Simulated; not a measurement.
Wavefunction ladder for C₂H₆Cl₂O₃Si₂, SMILES `O[SiH](Cl)/C=C\[Si](O)(O)Cl`

```xyz
15

O    -0.694    1.060   -1.761
Si   -1.647    1.326   -0.478
Cl   -1.586    3.292    0.141
C    -1.207    0.331    1.035
C    -0.171   -0.483    1.266
Si    1.245   -0.945    0.172
O     0.946   -2.125   -0.909
O     1.753    0.358   -0.686
Cl    2.758   -1.583    1.413
H     0.259    1.003   -1.593
H    -3.038    1.051   -0.891
H    -1.923    0.454    1.851
H    -0.121   -0.962    2.246
H     0.872   -3.031   -0.604
H     2.555    0.254   -1.203
```

The species carries charge 0 and has multiplicity 1. Geometry: relaxed with PBE0-D4/def2-TZVP. It is one conformer, not always the lowest. Frozen core, restricted reference. CBS rows extrapolate triple and quadruple zeta; past MP2 they add the triple-zeta difference.

```json
{"basis": "def2-TZVPP", "HF (Eh)": "-1801.14437", "MP2 corr.": "-1.64224"}
{"basis": "def2-QZVPP", "HF (Eh)": "-1801.20240", "MP2 corr.": "-1.78096"}
```

(1) Estimate the CCSD correlation energy and the (T) correction in each basis where they were run (hartree).

## Answers

(1) 
```
     basis  CCSD corr.       (T)
def2-TZVPP    -1.70228  -0.07107
 CBS(def2)    -1.94375     as TZ
```

Wall times of runs on this molecule (15 atoms): PBE0-D4/def2-TZVPP single point, 19 s; MP2/def2-QZVPP single point, 22 s; PBE0-D4/def2-TZVP relaxation, 84 s. They ran on one NVIDIA H100 GPU, with 3 threads (processor not recorded). Some GPUs were shared with other jobs. The program was a development build.
